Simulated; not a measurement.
Stepwise reaction of `[CH3][Ta]([CH3])(=[O])[F]` with hydrogen fluoride, as a gas-phase model of exchange steps in deposition or etching. ΔE in kJ/mol; ΔG adds harmonic PBE0-D4 terms to CCSD(T)/CBS, at 1 bar.

Gas-phase electronic energies from the program, PBE0-D4/def2-TZVP geometries. CBS: MP2 limit from def2 TZ/QZ plus the TZ coupled-cluster correction, frozen cores. This one scheme is used for every species. DFT in def2-TZVPP. B3LYP here is the variant with VWN-RPA as its local correlation; programs differ in this. Elements past krypton have def2 core potentials. For Ta outer-core shells are correlated without core-valence functions, which leaves a few kJ/mol of doubt a bond.

```
step                                                             reaction  PBE-D4  B3LYP-D4  ωB97M-V  CCSD(T)/CBS  ΔG(500 K)
   1  `[CH3][Ta]([CH3])(=[O])[F]` + H–F → `[CH3][Ta](=[O])([F])[F]` + CH₄  -196.1    -202.7   -199.6       -188.0     -172.4
   2      `[CH3][Ta](=[O])([F])[F]` + H–F → `[O]=[Ta]([F])([F])[F]` + CH₄  -177.6    -183.6   -180.8       -168.0     -152.9
```

Task: By hand: ΔE of the 2 steps together at CCSD(T)/CBS.

Result: (-188.0) + (-168.0) = -356.0 kJ/mol, or -178.0 kJ/mol a step.

In ΔE each step is higher than the one before. All are downhill at CCSD(T)/CBS. ΔG lies between -172.4 and -152.9 kJ/mol a step. PBE-D4 differs from CCSD(T)/CBS by -9.6 to -8.1 kJ/mol a step. Isolated molecules leave out the surface, adducts and barriers. Largest T1 diagnostic: 0.020.

Wall-clock times of runs on species here (2 to 11 atoms): PBE-D4/def2-TZVPP single point (5 runs), 0.2 to 2.9 s each on 2 to 4 threads; PBE0-D4/def2-TZVP vibrational analysis (5 runs), 1.2 s to 2.1 min each on 2 to 4 threads, plus one NVIDIA H100 GPU for one of the runs. They ran on various AMD EPYC, Arm Neoverse and Intel Xeon processors (where recorded). Some hosts and some GPUs were shared with other jobs. The program was a development build.
